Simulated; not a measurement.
One change: `C[O][Mg][O][SiH3]` becomes `C[O][Mg][CH3]`.

PBE0-D4/def2-TZVP geometries, multiplicity 1. Each molecule was computed in one conformer, which needn't be the lowest.

```json
{"property": "LUMO energy (PBE/def2-TZVPP) / eV", "`C[O][Mg][O][SiH3]`": "-2.13"}
{"property": "LUMO energy (ωB97M-V/def2-TZVPP) / eV", "`C[O][Mg][O][SiH3]`": "-0.10"}
{"property": "LUMO energy (B3LYP/def2-TZVPP) / eV", "`C[O][Mg][O][SiH3]`": "-1.67"}
{"property": "HOMO energy (ωB97M-V/def2-TZVPP) / eV", "`C[O][Mg][O][SiH3]`": "-9.80"}
{"property": "HOMO–LUMO gap (B3LYP/def2-TZVPP) / eV", "`C[O][Mg][O][SiH3]`": "5.48"}
{"property": "HOMO–LUMO gap (PBE0/def2-TZVPP) / eV", "`C[O][Mg][O][SiH3]`": "6.00"}
```

Question: What does the change do to each property? (An estimate is asked.)

Answer: the program gave:
| property | `C[O][Mg][CH3]` | shift |
| --- | --- | --- |
| LUMO energy (PBE/def2-TZVPP) / eV | -1.44 | 0.69 |
| LUMO energy (ωB97M-V/def2-TZVPP) / eV | 0.41 | 0.51 |
| LUMO energy (B3LYP/def2-TZVPP) / eV | -1.02 | 0.65 |
| HOMO energy (ωB97M-V/def2-TZVPP) / eV | -9.42 | 0.38 |
| HOMO–LUMO gap (B3LYP/def2-TZVPP) / eV | 5.74 | 0.26 |
| HOMO–LUMO gap (PBE0/def2-TZVPP) / eV | 6.23 | 0.23 |

With PBE0 the HOMO rises by 0.39 eV and the LUMO rises by 0.61 eV, so the gap widens by about 0.22 eV. PBE moves the HOMO by 0.41 eV and ωB97M-V by 0.38 eV.

B3LYP here is the variant with VWN-RPA as its local correlation; programs differ in this.

Positive LUMOs are unbound, so they and the gaps depend on the basis.

Wall times of runs on species here (10 to 11 atoms): PBE0-D4/def2-TZVPP single point (2 runs), 2.9 to 3.2 s each; B97M-V/def2-TZVPP single point (2 runs), 9.5 to 13 s each; wB97M-V/def2-TZVPP single point (2 runs), 11 to 14 s each; PBE0-D4/def2-TZVP relaxation (2 runs), 24 to 27 s each; PBE0-D4/def2-TZVP vibrational analysis (2 runs), 2.2 to 2.4 min each. They ran on 2 to 4 threads of Arm Neoverse V1 (where recorded). Some hosts were shared with other jobs. The program was a development build.
